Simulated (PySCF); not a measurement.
H6AlN (SMILES N.[AlH3]), singlet, geometry from GFN2-xTB (such geometries of metal compounds can be far from the true shape); PySCF with WB97X/6-31G*, TDDFT.

The PySCF input:
```python
from pyscf import gto, scf, dft, tdscf

mol = gto.M(
    atom='''
Al   -0.643903   -0.123823    0.469415
H     0.102186   -0.785350    1.682423
H    -1.098604    1.373046    0.604630
H    -1.442975   -1.056794   -0.508696
N     0.994967    0.191333   -0.725347
H     0.721601    0.631435   -1.601314
H     1.456499   -0.689530   -0.941692
H     1.667259    0.797562   -0.260322
''',
    basis='6-31g*',
    charge=0,
    spin=0,
    verbose=4,
)

mf = dft.RKS(mol)
mf.xc = 'wb97x'
mf.kernel()
td = mf.TDDFT()
td.nstates = 5
td.kernel()
td.analyze()
```

What the program printed (banner, timings and long lists left out):

```
PySCF version 2.14.0

[INPUT] verbose = 4
[INPUT] num. atoms = 8
[INPUT] num. electrons = 26
[INPUT] charge = 0
[INPUT] spin (= nelec alpha-beta = 2S) = 0
[INPUT] symmetry False subgroup None
[INPUT] Mole.unit = angstrom
[INPUT] Symbol           X                Y                Z      unit          X                Y                Z       unit  Magmom
[INPUT]  1 Al    -0.643903000000  -0.123823000000   0.469415000000 AA   -1.216800320786  -0.233991557922   0.887065788763 Bohr   0.0
[INPUT]  2 H      0.102186000000  -0.785350000000   1.682423000000 AA    0.193103553765  -1.484096411927   3.179318695669 Bohr   0.0
[INPUT]  3 H     -1.098604000000   1.373046000000   0.604630000000 AA   -2.076060679352   2.594680896430   1.142585106696 Bohr   0.0
[INPUT]  4 H     -1.442975000000  -1.056794000000  -0.508696000000 AA   -2.726827554594  -1.997051230084  -0.961296120662 Bohr   0.0
[INPUT]  5 N      0.994967000000   0.191333000000  -0.725347000000 AA    1.880215132980   0.361566968591  -1.370707175275 Bohr   0.0
[INPUT]  6 H      0.721601000000   0.631435000000  -1.601314000000 AA    1.363628261212   1.193239215465  -3.026044899432 Bohr   0.0
[INPUT]  7 H      1.456499000000  -0.689530000000  -0.941692000000 AA    2.752384210703  -1.303022854671  -1.779539973694 Bohr   0.0
[INPUT]  8 H      1.667259000000   0.797562000000  -0.260322000000 AA    3.150662888716   1.507173747360  -0.491937284199 Bohr   0.0

nuclear repulsion = 62.5923749853975
number of shells = 26
number of NR pGTOs = 102
number of NR cGTOs = 44
basis = 6-31g*
ecp = {}

******** <class 'pyscf.dft.rks.RKS'> ********
method = RKS
initial guess = minao
damping factor = 0
level_shift factor = 0
DIIS = <class 'pyscf.scf.diis.CDIIS'>
diis_start_cycle = 1
diis_space = 8
diis_damp = 0
SCF conv_tol = 1e-09
SCF conv_tol_grad = None
SCF max_cycles = 50
direct_scf = True
direct_scf_tol = 1e-13
XC library pyscf.dft.libxc version 7.1.2
    S. Lehtola, C. Steigemann, M. J. T. Oliveira, and M. A. L. Marques,  SoftwareX 7, 1–5 (2018)
XC functionals = wb97x
    J.-D. Chai and M. Head-Gordon,  J. Chem. Phys. 128, 084106 (2008)
radial grids:
    Treutler-Ahlrichs [JCP 102, 346 (1995); DOI:10.1063/1.469408] (M4) radial grids

becke partition: Becke, JCP 88, 2547 (1988); DOI:10.1063/1.454033
pruning grids: <function nwchem_prune>
grids dens level: 3
symmetrized grids: False
atomic radii adjust function: <function treutler_atomic_radii_adjust>
small_rho_cutoff = 0
Set gradient conv threshold to 3.16228e-05
Initial guess from minao.
tot grids = 91936
init E= -300.494893537871
  HOMO = -0.341128953637097  LUMO = 0.0150347600534282  gap/eV = 9.69171
cycle= 1 E= -300.730431260242  delta_E= -0.236  |g|= 0.239  |ddm|= 1.96
  HOMO = -0.344808580142085  LUMO = 0.0788419350943315  gap/eV = 11.52812
cycle= 2 E= -300.750305891478  delta_E= -0.0199  |g|= 0.0696  |ddm|= 0.318
  HOMO = -0.360916691882166  LUMO = 0.0772613738168206  gap/eV = 11.92343
cycle= 3 E= -300.751339883279  delta_E= -0.00103  |g|= 0.0386  |ddm|= 0.0737
  HOMO = -0.362266299391082  LUMO = 0.0802690512886794  gap/eV = 12.04200
cycle= 4 E= -300.751673845138  delta_E= -0.000334  |g|= 0.00726  |ddm|= 0.0319
  HOMO = -0.361559102236152  LUMO = 0.0804587578145828  gap/eV = 12.02792
cycle= 5 E= -300.75168969698  delta_E= -1.59e-05  |g|= 0.000796  |ddm|= 0.00812
  HOMO = -0.361471737860298  LUMO = 0.0804173213237078  gap/eV = 12.02441
cycle= 6 E= -300.751690162161  delta_E= -4.65e-07  |g|= 0.000112  |ddm|= 0.00223
  HOMO = -0.361486776599504  LUMO = 0.0804126958995512  gap/eV = 12.02470
cycle= 7 E= -300.751690171512  delta_E= -9.35e-09  |g|= 2.1e-05  |ddm|= 0.00031
  HOMO = -0.361492527446575  LUMO = 0.0804109182851085  gap/eV = 12.02481
cycle= 8 E= -300.751690171964  delta_E= -4.52e-10  |g|= 4.16e-06  |ddm|= 7.67e-05
  HOMO = -0.361491835776412  LUMO = 0.0804112902549834  gap/eV = 12.02480
Extra cycle  E= -300.75169017198  delta_E= -1.57e-11  |g|= 1.43e-06  |ddm|= 1.27e-05
converged SCF energy = -300.75169017198

******** <class 'pyscf.tdscf.rks.TDDFT'> for <class 'pyscf.dft.rks.RKS'> ********
nstates = 5 singlet
deg_eia_thresh = 1.000e-03
wfnsym = None
conv_tol = 1e-05
eigh lindep = 1e-12
eigh level_shift = 0
eigh max_cycle = 100

Excitation energies (eV)
[6.93550276 6.93564655 8.9665466  9.03868046 9.40993399]

** Singlet excitation energies and oscillator strengths **
Excited State   1:      6.93550 eV    178.77 nm  f=0.0088
      12 -> 14       -0.18203
      13 -> 14        0.66810
      13 -> 17        0.10263
Excited State   2:      6.93565 eV    178.76 nm  f=0.0088
      12 -> 14       -0.66810
      12 -> 17       -0.10249
      13 -> 14       -0.18203
Excited State   3:      8.96655 eV    138.27 nm  f=0.0000
      12 -> 15       -0.15756
      12 -> 16       -0.46382
      13 -> 15       -0.46395
      13 -> 16        0.15760
Excited State   4:      9.03868 eV    137.17 nm  f=0.3390
      10 -> 14       -0.11254
      10 -> 17        0.10193
      11 -> 14       -0.67805
Excited State   5:      9.40993 eV    131.76 nm  f=0.0069
      12 -> 17        0.33116
      13 -> 17        0.59383
      13 -> 20        0.10288

** Transition electric dipole moments (AU) **
state          X           Y           Z        Dip. S.      Osc.
  1         0.0146     -0.2241     -0.0390      0.0520      0.0088
  2        -0.1364      0.0227     -0.1811      0.0519      0.0088
  3        -0.0000      0.0001     -0.0001      0.0000      0.0000
  4         0.9879      0.1900     -0.7203      1.5308      0.3390
  5        -0.0808      0.1340     -0.0753      0.0301      0.0069

** Transition velocity dipole moments (imaginary part, AU) **
state          X           Y           Z        Dip. S.      Osc.
  1         0.0042     -0.0641     -0.0112      0.0042      0.0111
  2        -0.0390      0.0065     -0.0518      0.0042      0.0111
  3         0.0000      0.0000     -0.0000      0.0000      0.0000
  4         0.3265      0.0628     -0.2381      0.1672      0.3356
  5        -0.0242      0.0401     -0.0226      0.0027      0.0052

** Transition magnetic dipole moments (imaginary part, AU) **
state          X           Y           Z
  1        -0.7966      0.1325     -1.0578
  2        -0.0853      1.3083      0.2281
  3         1.2100      0.2329     -0.8821
  4        -0.0001     -0.0000      0.0000
  5        -0.0408     -0.0655     -0.0733
```
